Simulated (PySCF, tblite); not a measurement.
Isomers of C4H11FSSi2, one GFN2-xTB conformer each. Single-point energies are computed at PBE0/pcSseg-1 (PySCF, gas phase, no added dispersion term), electronic only.

Question: Rank them by PBE0/pcSseg-1 energy, lowest first (kJ/mol).
A. `[CH3:1][S:2]/[C:3](=[CH:4]\[CH2:5][SiH3:6])[SiH2:7][F:8]` with C1–S2–C3–C4 -154°, C3–C4–C5–Si6 -96°, S2–C3–Si7–F8 171°
B. `[F:1][Si@H:2]([S:3][CH2:4][SiH3:5])[CH:6]1[CH2:7][CH2:8]1` with F1–Si2–S3–C4 37°, Si2–S3–C4–Si5 82°, F1–Si2–C6–C7 -70°
C. `[F:1][C@@H:2]1[CH2:3][C@@H:4]([SiH3:5])[Si@H:6]([SH:7])[CH2:8]1` with C4–Si6–S7–H -60°, F1–C2–C3–C4 -67°, C2–C3–C4–Si5 -164°, C3–C4–Si6–S7 130°, C4–Si6–C8–C2 14°

Answer: B (0.0), C (31.2), A (75.8).

As drawn, the lowest has a three-membered ring, which the highest lacks; the highest has a C=C bond outside aromatic rings, which the lowest lacks. GFN2-xTB itself gives, in the same order: 0.0, 65.3, 48.4. Both levels put the same isomer lowest; measured from each level's own lowest isomer, the values differ by up to 34.1 kJ/mol (F[C@@H]1C[C@@H]([SiH3])[Si@H](S)C1: 65.3 against 31.2).

Which frontier levels, dipoles and rotational constants go with these structures?

```json
{"SMILES": "F[Si@H](SC[SiH3])C1CC1", "HOMO (eV, PBE0/pcSseg-1)": "-6.88", "LUMO (eV)": "-0.15", "dipole (D)": "0.96", "A, B, C (MHz)": "2567, 557.3, 529.2"}
{"SMILES": "F[C@@H]1C[C@@H]([SiH3])[Si@H](S)C1", "HOMO (eV, PBE0/pcSseg-1)": "-7.22", "LUMO (eV)": "0.44", "dipole (D)": "2.53", "A, B, C (MHz)": "1256, 1004, 670.5"}
{"SMILES": "CS/C(=C\\C[SiH3])[SiH2]F", "HOMO (eV, PBE0/pcSseg-1)": "-6.24", "LUMO (eV)": "-0.43", "dipole (D)": "1.81", "A, B, C (MHz)": "1339, 758.1, 525.5"}
```

What happens when harmonic zero-point energies from GFN2-xTB frequencies are added?

| SMILES | ZPE (kJ/mol) | electronic (kJ/mol) | with ZPE (kJ/mol) |
| --- | --- | --- | --- |
| F[Si@H](SC[SiH3])C1CC1 | 355.0 | 0.0 | 0.0 |
| F[C@@H]1C[C@@H]([SiH3])[Si@H](S)C1 | 351.8 | 31.2 | 28.0 |
| CS/C(=C\C[SiH3])[SiH2]F | 342.7 | 75.8 | 63.5 |

The zero-point energies span 12.3 kJ/mol. The order is unchanged.

Wall-clock times with 19 atoms in the input: PBE0/pcSseg-1 NMR shielding in PySCF (3 runs), 47 s to 1.7 min each. They ran on one thread of various Arm Neoverse and Intel Xeon processors. Each time covers all that its run computed. The hosts were shared, so the times are rough.
